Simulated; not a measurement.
The same group exchange along the group O, Se, Te.

Isolated molecules relaxed with PBE0-D4/def2-TZVP; ΔE leaves out vibrations. CBS: MP2 limit from def2 TZ/QZ plus the TZ coupled-cluster correction, frozen cores. def2 core potentials past Kr. For Se, Te outer-core shells are correlated without core-valence functions, which leaves a few kJ/mol of doubt a bond. Scalar relativity is left out up to krypton. Each species was taken in one conformer, which may not be the lowest.

Task: Order these by ΔE at CCSD(T)/CBS, lowest first. (Estimate.)
A. `[CH3][Al]([CH3])[SeH]` + `C1=NC1` → `[SeH]C1=NC1` + `[CH3][AlH][CH3]`
B. `[CH3][Al]([CH3])[TeH]` + `C1=NC1` → `[TeH]C1=NC1` + `[CH3][AlH][CH3]`
C. `[CH3][Al]([CH3])[OH]` + `C1=NC1` → `OC1=NC1` + `[CH3][AlH][CH3]`

Result: B (+146.2 kJ/mol), A (+159.3 kJ/mol), C (+187.7 kJ/mol).

Largest T1 diagnostic: 0.013, for `OC1=NC1`.

Wall times of runs on species here: PBE0-D4/def2-TZVP vibrational analysis (8 runs), 30 s to 4.7 min each. They ran on 2 to 4 threads of Arm Neoverse V1 or Intel Xeon at 2.6 GHz (where recorded). Some shared hosts; development build.
